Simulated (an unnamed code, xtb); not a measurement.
One start, two levels: Se2Br2, start arrangement: one intended bridge.

```xyz
4

Se    -0.6104    -1.5264    -1.2089
Se     0.1313     0.0457     0.4459
Br     0.8399     0.5307     2.6959
Br    -0.3608     0.9499    -1.9329
```
Charge 0, spin multiplicity 1.

With GFN2-xTB as run in xtb the first stationary point (first-order saddle, 28i cm⁻¹; C2h, probably held by the symmetry of the start) lies 154.7 kJ/mol below the start; after following the imaginary mode down by a further 28.33 kJ/mol, the atoms rearrange to a network that is a twisted (dihedral 90°) chain Br–Se–Se–Br, SMILES Br[Se][Se]Br; point group C2.

What does PBE-D3(BJ)/def2-TZVP, restricted as run in the unnamed code give from the same start?

The same connectivity: the first stationary point (minimum) lies 210.8 kJ/mol below the start; the atoms rearrange to a network that is a twisted (dihedral 87°) chain Br–Se–Se–Br, SMILES Br[Se][Se]Br; point group C2.
Distances (Å): Se1–Se2 2.241, Se1–Br4 2.395, Se2–Br3 2.395; angles (°): Se2–Se1–Br4 108.7, Se1–Se2–Br3 108.7. PBE-D3(BJ): The run left the plane of its flat start without a push: numerical noise or an electronic solution of lower symmetry broke it. Bonds are judged by distance (1.2 times the sum of covalent radii, 1.32 for bridging hydrogen, 1.5 where pieces are held stiffly; atoms across a flat four-ring of two O, N, S or halogen bridges, and doubly bridged s-block atoms, are not joined).
